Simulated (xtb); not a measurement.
C5H9O, charge +1, singlet, at a GFN2-xTB geometry.

Here is a job for xtb.
```
$ xtb mol.xyz --gfn 1 --chrg 1 --json

# file mol.xyz
15

O      1.98331428    -0.63990152    -0.02728142
C      0.78245456    -0.23407416    -0.00464625
C      0.31689025     1.12909171     0.26854165
C     -1.16730756     1.11833699    -0.12427967
C     -1.58915877    -0.33179118     0.12646995
C     -0.34204424    -1.13686668    -0.25687164
H      2.68935033     0.01943392     0.12315407
H      0.41019061     1.29208358     1.35221572
H      0.91336981     1.90936287    -0.20995171
H     -1.75480918     1.82761363     0.45161533
H     -1.27179405     1.36978737    -1.17969754
H     -1.82052009    -0.48585570     1.18041121
H     -2.46133190    -0.61574005    -0.45514328
H     -0.34313553    -1.35910584    -1.33335732
H     -0.23283981    -2.10654762     0.23372077
```

Task: What does this run give for the partial charges in atom order, HOMO-LUMO gap, total energy?

Result: 
The partial charges in atom order comes out as O1 -0.37, C2 0.42, C3 -0.09, C4 -0.05, C5 -0.05, C6 -0.07, H7 0.43, H8 0.12, H9 0.10, H10 0.08, H11 0.07, H12 0.07, H13 0.08, H14 0.13, H15 0.12. The HOMO-LUMO gap is 3.21 eV and the total energy comes out as -19.6522 Eh.
